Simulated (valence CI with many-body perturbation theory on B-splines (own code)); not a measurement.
Cf XVI: E2, M1 decay

Computed by configuration interaction combined with many-body perturbation theory (CI+MBPT): five valence electrons over a frozen Dirac-Fock core [Xe] 4f14 5d10, radial functions for each j: 7 s, 7 p, 7 d, 7 f, 4 g, 2 h, with the one-electron correlation potential Σ1 (screened to all orders), the two-electron term Σ2, the three-electron term Σ3, Breit, model QED; selected single and double excitations, second order for the rest, scaled by the run's own slope (own B-spline code, finite nucleus).

No measured spectrum was set against this ion. As an estimate, terms of the open shell hold to a few per cent of their energy, and close levels can change places; configurations with another count of f electrons can be misplaced by thousands of cm⁻¹. Among the levels kept, up to 1500 cm⁻¹ of a level comes from second order outside the variational space, and about a tenth of that is noise between levels of different J, which matters for small intervals. The lowest computed level is not the ground level that NIST lists (°, for many ions itself from theory).

Lines 1 to 50 of 120 in falling wavelength, among levels below 39.606 eV, chosen from the decays that carry over 1 % of a level's rate. Wavelengths and rates use the calculated energies, so an error of 2000 cm⁻¹ moves a line at 1524 nm by 30 % and its rate by three times that or more. Electric multipoles are in the length gauge, E1 and E2 with the static RPA response of the core. S is in atomic units (e²a₀⁴ for E2 and M2, e²a₀⁶ for E3), for M1 in squared Bohr magnetons. Weak lines are less certain than strong ones. Lines between different terms over intervals too small for the method are left out, as are lines whose strength nearly cancels. Where a level lies close to another of its J and parity, the split of strength between their lines is uncertain.

Levels are named by their leading jj configuration (3d3/2^4 stands for four electrons in 3d with j = 3/2), which in mixed levels can hold well under half, so a name can repeat and another be missing. Letters in brackets count levels of one name in rising energy.

```
λ vac (nm)                               Upper                               Lower  Type   A (s⁻¹)  S (a.u.)
      1524          (5f5/2^2 6s^2 6p1/2) J=5/2          (5f7/2 6s^2 6p1/2^2) J=7/2    M1  1.72e-01  1.35e-01
      1486      (5f5/2 5f7/2 6s^2 6p1/2) J=1/2          (5f5/2^2 6s^2 6p1/2) J=1/2    M1  5.04e+00  1.23e+00
      1307      (5f5/2 5f7/2 6s^2 6p1/2) J=1/2  (5f5/2 5f7/2 6s^2 6p1/2) J=3/2 [a]    M1  3.76e+00  6.22e-01
      1266          (5f5/2^2 6s^2 6p1/2) J=7/2          (5f7/2 6s^2 6p1/2^2) J=7/2    M1  2.56e+00  1.54e+00
      1175     (5f7/2^2 6s^2 6p1/2) J=11/2 [a]  (5f5/2 5f7/2 6s^2 6p1/2) J=9/2 [b]    M1  6.13e+00  4.43e+00
      1175  (5f5/2 5f7/2 6s^2 6p1/2) J=3/2 [b]          (5f5/2^2 6s^2 6p1/2) J=1/2    M1  8.15e+00  1.96e+00
      1077  (5f5/2 5f7/2 6s^2 6p1/2) J=9/2 [a]          (5f5/2^2 6s^2 6p1/2) J=7/2    M1  1.01e+01  4.66e+00
      1060  (5f5/2 5f7/2 6s^2 6p1/2) J=3/2 [b]  (5f5/2 5f7/2 6s^2 6p1/2) J=3/2 [a]    M1  6.92e-01  1.22e-01
     958.6  (5f5/2 5f7/2 6s^2 6p1/2) J=3/2 [a]  (5f5/2 5f7/2 6s^2 6p1/2) J=5/2 [a]    M1  8.63e+00  1.13e+00
     940.1  (5f5/2 5f7/2 6s^2 6p1/2) J=7/2 [b]  (5f5/2 5f7/2 6s^2 6p1/2) J=5/2 [a]    M1  2.63e+00  6.47e-01
     929.1                (5f5/2^3 6s^2) J=9/2  (5f5/2 5f7/2 6s^2 6p1/2) J=9/2 [b]    M1  8.81e+00  2.62e+00
     863.1                (5f5/2^3 6s^2) J=3/2  (5f5/2 5f7/2 6s^2 6p1/2) J=3/2 [b]    M1  2.89e+00  2.76e-01
     841.6          (5f7/2^2 6s^2 6p1/2) J=9/2                (5f5/2^3 6s^2) J=9/2    M1  4.77e+00  1.05e+00
     819.7          (5f7/2^2 6s^2 6p1/2) J=7/2  (5f5/2 5f7/2 6s^2 6p1/2) J=7/2 [b]    M1  1.40e+01  2.28e+00
     768.0  (5f5/2 5f7/2 6s^2 6p1/2) J=7/2 [b]  (5f5/2 5f7/2 6s^2 6p1/2) J=7/2 [a]    M1  2.78e+00  3.73e-01
     762.5  (5f5/2 5f7/2 6s^2 6p1/2) J=7/2 [a]          (5f5/2^2 6s^2 6p1/2) J=5/2    M1  3.37e+01  4.44e+00
     762.1     (5f5/2^2 5f7/2 6s^2) J=11/2 [a]                (5f5/2^3 6s^2) J=9/2    M1  7.11e+01  1.40e+01
     718.1  (5f5/2 5f7/2 6s^2 6p1/2) J=5/2 [a]          (5f5/2^2 6s^2 6p1/2) J=3/2    M1  4.49e+01  3.70e+00
     711.3          (5f7/2^2 6s^2 6p1/2) J=9/2  (5f5/2 5f7/2 6s^2 6p1/2) J=7/2 [b]    M1  5.41e+00  7.22e-01
     701.7          (5f5/2^2 6s^2 6p1/2) J=9/2          (5f5/2 6s^2 6p1/2^2) J=5/2    E2  3.80e-04  5.77e-02
     683.7     (5f7/2^2 6s^2 6p1/2) J=11/2 [b]                (5f5/2^3 6s^2) J=9/2    M1  2.90e+00  4.12e-01
     669.9          (5f7/2^2 6s^2 6p1/2) J=5/2  (5f5/2 5f7/2 6s^2 6p1/2) J=3/2 [b]    M1  1.59e+01  1.07e+00
     658.0                (5f5/2^3 6s^2) J=9/2  (5f5/2 5f7/2 6s^2 6p1/2) J=7/2 [a]    M1  7.89e+00  8.34e-01
     648.0     (5f7/2^2 6s^2 6p1/2) J=11/2 [a]  (5f5/2 5f7/2 6s^2 6p1/2) J=9/2 [a]    M1  3.14e+01  3.80e+00
     645.2  (5f5/2 5f7/2 6s^2 6p1/2) J=5/2 [a]          (5f5/2^2 6s^2 6p1/2) J=5/2    M1  2.98e+00  1.78e-01
     628.8          (5f5/2^2 6s^2 6p1/2) J=7/2          (5f5/2^2 6s^2 6p1/2) J=9/2    M1  1.32e+00  9.73e-02
     617.0  (5f5/2 5f7/2 6s^2 6p1/2) J=9/2 [b]          (5f5/2^2 6s^2 6p1/2) J=7/2    M1  3.61e+01  3.15e+00
     609.4     (5f5/2 5f7/2 6s^2 6p1/2) J=13/2     (5f5/2 5f7/2 6s^2 6p1/2) J=11/2    M1  7.23e+01  8.50e+00
     608.2         (5f7/2^2 6s^2 6p1/2) J=13/2     (5f5/2 5f7/2 6s^2 6p1/2) J=13/2    M1  2.88e+01  3.36e+00
     592.4     (5f7/2^2 6s^2 6p1/2) J=11/2 [b]     (5f7/2^2 6s^2 6p1/2) J=11/2 [a]    M1  2.08e+01  1.93e+00
     582.9          (5f7/2^2 6s^2 6p1/2) J=5/2  (5f5/2 5f7/2 6s^2 6p1/2) J=5/2 [b]    M1  2.70e+01  1.19e+00
     581.9  (5f5/2 5f7/2 6s^2 6p1/2) J=9/2 [a]          (5f7/2 6s^2 6p1/2^2) J=7/2    M1  6.40e+00  4.67e-01
     578.9          (5f7/2^2 6s^2 6p1/2) J=3/2      (5f5/2 5f7/2 6s^2 6p1/2) J=1/2    M1  2.03e+01  5.83e-01
     565.4                (5f5/2^3 6s^2) J=9/2  (5f5/2 5f7/2 6s^2 6p1/2) J=9/2 [a]    M1  2.58e+00  1.73e-01
     564.4          (5f7/2^2 6s^2 6p1/2) J=3/2  (5f5/2 5f7/2 6s^2 6p1/2) J=5/2 [b]    M1  1.25e+01  3.34e-01
     503.3  (5f5/2 5f7/2 6s^2 6p1/2) J=3/2 [b]  (5f5/2 5f7/2 6s^2 6p1/2) J=5/2 [a]    M1  9.79e-01  1.85e-02
     499.4  (5f5/2 5f7/2 6s^2 6p1/2) J=5/2 [b]  (5f5/2 5f7/2 6s^2 6p1/2) J=7/2 [a]    M1  9.50e+00  2.63e-01
     497.5                (5f5/2^3 6s^2) J=3/2          (5f5/2^2 6s^2 6p1/2) J=1/2    M1  4.16e+00  7.59e-02
     481.1          (5f7/2^2 6s^2 6p1/2) J=7/2  (5f5/2 5f7/2 6s^2 6p1/2) J=9/2 [b]    M1  7.95e+00  2.63e-01
     475.7                (5f5/2^3 6s^2) J=3/2  (5f5/2 5f7/2 6s^2 6p1/2) J=3/2 [a]    M1  3.57e+01  5.69e-01
     453.3  (5f5/2 5f7/2 6s^2 6p1/2) J=5/2 [a]          (5f7/2 6s^2 6p1/2^2) J=7/2    M1  2.02e+00  4.19e-02
     449.3          (5f7/2 6s^2 6p1/2^2) J=7/2          (5f5/2 6s^2 6p1/2^2) J=5/2    M1  9.61e+01  2.58e+00
     441.6          (5f7/2^2 6s^2 6p1/2) J=9/2  (5f5/2 5f7/2 6s^2 6p1/2) J=9/2 [b]    M1  3.49e+01  1.11e+00
     437.9          (5f7/2^2 6s^2 6p1/2) J=7/2  (5f5/2 5f7/2 6s^2 6p1/2) J=5/2 [a]    M1  1.13e+02  2.80e+00
     418.7     (5f5/2^2 5f7/2 6s^2) J=11/2 [a]  (5f5/2 5f7/2 6s^2 6p1/2) J=9/2 [b]    M1  4.88e+01  1.59e+00
     416.6          (5f7/2^2 6s^2 6p1/2) J=3/2          (5f5/2^2 6s^2 6p1/2) J=1/2    M1  4.33e+00  4.64e-02
     414.8  (5f5/2 5f7/2 6s^2 6p1/2) J=9/2 [b]          (5f7/2 6s^2 6p1/2^2) J=7/2    M1  2.24e+01  5.92e-01
     413.9          (5f7/2^2 6s^2 6p1/2) J=5/2  (5f5/2 5f7/2 6s^2 6p1/2) J=7/2 [b]    M1  3.87e+00  6.10e-02
     413.9     (5f5/2 5f7/2 6s^2 6p1/2) J=11/2          (5f5/2^2 6s^2 6p1/2) J=9/2    M1  3.23e+02  1.02e+01
     410.6  (5f5/2 5f7/2 6s^2 6p1/2) J=3/2 [a]          (5f5/2^2 6s^2 6p1/2) J=3/2    M1  6.30e+01  6.47e-01
```

Timing: the run behind this took 21 min of wall time on one thread of Intel Xeon at 2.3 GHz. The host was shared with other jobs.
